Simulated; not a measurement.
Reactions of FH₅O₃Si₂ (`O[Si](O)(F)O[SiH3]`).

Calculated with an electronic-structure code (gas phase, PBE0-D4/def2-TZVP geometries, no zero-point term in ΔE). CCSD(T)/CBS adds triple-zeta CCSD(T) − MP2 to the extrapolated MP2 energy (def2 sets, frozen cores). This one scheme is used for every species. No spin–orbit coupling; open shells (•) take unrestricted orbitals. Elements past krypton have def2 core potentials. For Br, Cd outer-core shells are correlated without core-valence functions, which leaves a few kJ/mol of doubt a bond. Scalar relativity is left out up to krypton. Each species was taken in one conformer, which may not be the lowest.

```
                                                                                       reaction  HF/CBS(def2) (kJ/mol)  CCSD/CBS(def2) (kJ/mol)  MP2/CBS(def2) (kJ/mol)
`O[Si](O)(F)O[SiH3]` + `[SiH3][CH]1[NH][AlH]1` → `O[Si](O)([SiH3])O[SiH3]` + `F[CH]1[NH][AlH]1`                    248                      234                     245
                                               `O[Si](O)(F)O[SiH3]` → `O[Si](O)(O)F` + `[SiH2]`                    346                      339                     361
                              `O[Si](O)(F)O[SiH3]` + silanol → `O[Si](F)(O[SiH3])O[SiH3]` + H₂O                    -23                      -23                     -22
                                         `O[Si](O)(F)O[SiH3]` + HCl → `O[Si](O)(F)Cl` + silanol                     51                       40                      32
                                  `O[Si](O)(F)O[SiH3]` + SiH₄ → `O[Si](O)([SiH3])O[SiH3]` + H–F                    214                      176                     173
                                            `O[Si](O)(F)O[SiH3]` → `[OH]`• + `O[Si](F)O[SiH3]`•                    461                      594                     628
       `O[Si](O)(F)O[SiH3]` + `[SiH3][O][Cd][Br]` → `O[Si](F)(O[SiH3])O[SiH3]` + `[OH][Cd][Br]`                      6                        2                       2
                              `O[Si](O)(F)O[SiH3]` + `CC(N)S` → `CC(S)N[SiH3]` + `O[Si](O)(O)F`                     71                       54                      48
    `O[Si](O)(F)O[SiH3]` + `C[Si](O)(Br)O[SiH3]` → `O[Si](F)(O[SiH3])O[SiH3]` + `C[Si](O)(O)Br`                     -2                        2                       3
                                      `O[Si](O)(F)O[SiH3]` → hydrogen peroxide + `F[Si]O[SiH3]`                    763                      735                     761
```

(1) Give the CCSD(T)/CBS values in the same order. (Estimate.)

Largest T1 diagnostic: 0.015, for `F[CH]1[NH][AlH]1`.

## Answers

(1) Computed: 230, 341, -22, 37, 170, 602, 2, 50, 2, 727 kJ/mol.

Wall-clock times of runs on species here (2 to 14 atoms): PBE0-D4/def2-TZVP relaxation (23 runs), 0.65 s to 6.1 min each on 2 to 4 threads, plus one NVIDIA H100 GPU for 6 of the runs; PBE0-D4/def2-TZVP vibrational analysis (17 runs), 0.8 s to 3.5 min each on 2 to 4 threads, plus one NVIDIA H100 GPU for one of the runs. They ran on various AMD EPYC, Arm Neoverse and Intel Xeon processors (where recorded). Some hosts and some GPUs were shared, and the program was a development build.
